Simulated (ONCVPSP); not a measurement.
# fermium ONCV: all-electron and pseudo phase curves

| Item | Value |
| --- | --- |
| Element | fermium |
| Generator | ONCVPSP 4.0.1 |
| Type | optimised norm-conserving Vanderbilt (ONCV) |
| Functional | LDA (Perdew-Zunger) |
| Relativity | scalar-relativistic |
| Frozen core | [Xe] 4f14 5d10 |
| Valence charge | 22 |
| Reference configuration | 5f11.5 6s2 6p6 6d0.5 7s2 |
| Partial waves | 6s+7s: rc 2.35 bohr, ncon 5, nbas 8, qcut 5.7 1/bohr, 2 projectors; 6p: rc 2.10 bohr, ncon 4, nbas 8, qcut 5.9 1/bohr, 2 projectors, debl 0.9 Ha; 6d: rc 3.50 bohr, ncon 4, nbas 8, qcut 4 1/bohr, 1 projector; 5f: rc 1.40 bohr, ncon 4, nbas 8, qcut 13.1 1/bohr, 3 projectors, debl 2.9 Ha |
| Local potential | polynomial inside 1.25 bohr (lpopt 5, dvloc0 4 Ha) |
| Core correction | Teter function, fcfact 4.5, rcfact 1.65 |

In the p channel the program set the typed energies aside and used -0.987, 0.250 Ha.

The phase is arctan(r·R′/R) of the radial function R(r), unwrapped; energies in Ha, scanned from -4 to 5 Ha. A pole is an energy at which the radial function vanishes at the test radius. The pseudo phase is shifted by a multiple of π to meet the all-electron one at the reference energy, and phase errors are pseudo minus all-electron; the curves can meet again beyond the range given. Levels narrower than the energy grid can be missing from the lists of poles.

A narrow feature of the pseudo curve, probably an extra level, lies near 0.62 Ha in the s channel; the grid steps over it, so the window and error are not given (n/a).

| channel | radius (bohr) | reference energy (Ha) | poles, all-electron | poles, pseudo | unbroken range about the reference energy with phases within 0.05 rad | phase error 1 Ha above the reference energy (rad) |
| --- | --- | --- | --- | --- | --- | --- |
| s | 2.39 | -0.17 | -2.22, 2.48 | -2.22, 2.51 | n/a | n/a |
| p | 2.13 | -0.99 | -0.39 | -0.39, 4.53 | below 4.3 | -0.000 |
| d | 3.55 | -0.05 | 0.18, 2.00, 4.97 | 0.18, 2.00, 3.54 | below 0.7 | +0.056 |
| f | 1.42 | -0.28 | 0.75 | 0.75 | the whole range | -0.000 |

Note: no bound ghost flagged; GHOST(+) flagged for s at 17.6 eV.

Phases in the f channel:

```json
{"E (Ha)": "-3.98", "all-electron": "1.225", "pseudo": "1.226"}
{"E (Ha)": "-3.50", "all-electron": "1.188", "pseudo": "1.188"}
{"E (Ha)": "-3.02", "all-electron": "1.135", "pseudo": "1.135"}
{"E (Ha)": "-2.54", "all-electron": "1.056", "pseudo": "1.056"}
{"E (Ha)": "-2.06", "all-electron": "0.920", "pseudo": "0.920"}
{"E (Ha)": "-1.58", "all-electron": "0.644", "pseudo": "0.644"}
{"E (Ha)": "-1.10", "all-electron": "-0.002", "pseudo": "-0.002"}
{"E (Ha)": "-0.62", "all-electron": "-0.851", "pseudo": "-0.851"}
{"E (Ha)": "-0.14", "all-electron": "-1.274", "pseudo": "-1.274"}
{"E (Ha)": "0.34", "all-electron": "-1.469", "pseudo": "-1.469"}
{"E (Ha)": "0.82", "all-electron": "-1.584", "pseudo": "-1.584"}
{"E (Ha)": "1.30", "all-electron": "-1.668", "pseudo": "-1.668"}
{"E (Ha)": "1.78", "all-electron": "-1.741", "pseudo": "-1.741"}
{"E (Ha)": "2.26", "all-electron": "-1.814", "pseudo": "-1.814"}
{"E (Ha)": "2.74", "all-electron": "-1.900", "pseudo": "-1.900"}
{"E (Ha)": "3.22", "all-electron": "-2.012", "pseudo": "-2.012"}
{"E (Ha)": "3.70", "all-electron": "-2.180", "pseudo": "-2.180"}
{"E (Ha)": "4.18", "all-electron": "-2.460", "pseudo": "-2.460"}
{"E (Ha)": "4.66", "all-electron": "-2.933", "pseudo": "-2.933"}
```

Cost: the ONCVPSP run behind this took 5.2 s of wall time on one thread (processor not recorded).
